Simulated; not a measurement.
W+, 73 electrons, occupied as [Kr] 4d10 4f14 5s2 5p5 5d4 6s1 6d1 (not the ground configuration). Calculated with a radial shooting solver on a logarithmic mesh with Libxc functionals: Dirac Kohn-Sham, PBEsol, spin-unpolarised, spherical densities, finite nucleus; open shells fill j = l - 1/2 first; Fermi nuclear charge, rms radius 5.3658 fm.

Normalised radial functions P(r) = r R(r) (large component), r in bohr:

```
   r/bohr * 5p1/2, o 6s1/2 (the largest magnitude, 1.01, reaches the edge; | marks zero, & curves that meet)
 0.001312                             *o
 0.001806                             *o
 0.002507                             *o
 0.003481                             |&
 0.004832                             |*o
 0.006707                             | &
 0.009237                             | &
  0.01282                             | o *
   0.0178                             |o   *
  0.02471                            o|     *
   0.0343                           o |      *
  0.04724                          o  |     *
  0.06557                           o | *
  0.09103                        *    o
   0.1264                   *         |   o
    0.174                     *       |   o
   0.2416                            o|   *
   0.3354                       o     |              *
   0.4655                          o  |        *
   0.6462                  *          |     o
     0.89  *                          |        o
    1.235   *                         |o
    1.715              *  o           |
    2.381          o             *    |
    3.305              o             *|
    4.551                      o      *
    6.318                           o *
    8.771                             &
    12.18                             &
     16.9                             &
```

5p1/2: eigenvalue -65.996 eV, 3 radial nodes at r = 0.0736, 0.218, 0.544 bohr, <r> = 1.16 bohr, 90 % of the charge inside 1.70 bohr. 6s1/2: eigenvalue -16.181 eV, 5 radial nodes at r = 0.0218, 0.0871, 0.225, 0.517, 1.26 bohr, <r> = 2.74 bohr, 90 % of the charge inside 3.97 bohr.

Run time: the run behind this took 0.21 s of wall time on one thread (processor not recorded).
